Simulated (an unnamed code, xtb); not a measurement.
# Relative energy of two structures of CH3Cl2Ga

Structure X: a singlet given by its coordinates. Structure Y: `Cl[CH2][GaH][Cl]`, a singlet. Both are isolated molecules in the gas phase, relaxed with r2SCAN-D4/def2-SVP; the shapes shown needn't be the lowest conformers.

X (Å):

```xyz
7

C    -0.2902    1.1828    1.0226
Cl   -1.5021    1.1180   -0.3544
Cl   -0.4709   -2.1754    1.8533
Ga    0.4277   -0.6103    0.6724
H    -0.8581    1.3067    1.9534
H     1.4405   -1.0224   -0.4232
H     0.3616    2.0476    0.8431
```

Close contacts (Å): C1–Cl2 1.84, C1–Ga4 1.96, Cl2–Ga4 2.79, Cl3–Ga4 2.16, C1–H5 1.10, C1–H7 1.10, Ga4–H6 1.55.

Y (Å):

```xyz
7

C    -1.3479    1.9890   -0.6567
Cl   -2.7723    0.9219   -0.8691
Cl    0.2929   -0.8147   -2.0225
Ga    0.3557    1.1811   -1.2334
H    -1.5287    2.9185   -1.2210
H    -1.2853    2.2694    0.4076
H     1.7594    1.8510   -1.1746
```

Q: Estimate which is lower in electronic energy at CCSD(T)/def2-SVP + ΔMP2/def2-TZVPP, and by roughly how much.

A: The CCSD(T)/def2-SVP + ΔMP2/def2-TZVPP calculation puts structure X lower, by 8.6 kJ/mol.

The same difference at several levels:

| level | geometry | E(Y) − E(X) (kJ/mol) | departure from the last row (kJ/mol) | job, with rough time for the two |
| --- | --- | --- | --- | --- |
| r2SCAN-D4/def2-SVP | r2SCAN-D4/def2-SVP | +10.2 | +1.7 | optimisation, 1.8 min |
| HF/def2-SVP | r2SCAN-D4/def2-SVP | +7.4 | −1.1 | part of the CCSD(T) run |
| MP2/def2-SVP | r2SCAN-D4/def2-SVP | +7.1 | −1.4 | part of the CCSD(T) run |
| CCSD(T)/def2-SVP | r2SCAN-D4/def2-SVP | +8.2 | −0.3 | single point |
| CCSD(T)/def2-SVP + ΔMP2/def2-TZVPP | r2SCAN-D4/def2-SVP | +8.6 |  | single point, 38 s |

None of the levels shown reverses the order. The largest departure from CCSD(T)/def2-SVP + ΔMP2/def2-TZVPP is that of r2SCAN-D4/def2-SVP, 1.7 kJ/mol. Levels run at GFN2-xTB geometries aren't shown. The last row adds to CCSD(T) the change of the MP2 difference between the two basis sets, here +0.3 kJ/mol.

With harmonic frequencies from r2SCAN-D4/def2-SVP (ideal gas, rigid rotor, one conformer each, 400 K, 1 atm): on the last row, ΔE + ΔZPE = +7.8 kJ/mol. A mode under 50 cm⁻¹ makes harmonic enthalpies and free energies unreliable, so none is given.

The correlated steps freeze 20 core orbitals; the filled d shell of Ga is correlated, in a basis made for valence electrons. Codes used: unnamed code; the last row on 1 thread of Intel(R) Xeon(R) Processor @ 2.70GHz on a shared host.

Run times: 14 timed runs behind this (inputs of 7 atoms), on one thread of Intel Xeon at 2.7 GHz. The machines were shared, so the times are rough. The unnamed code was a development build.
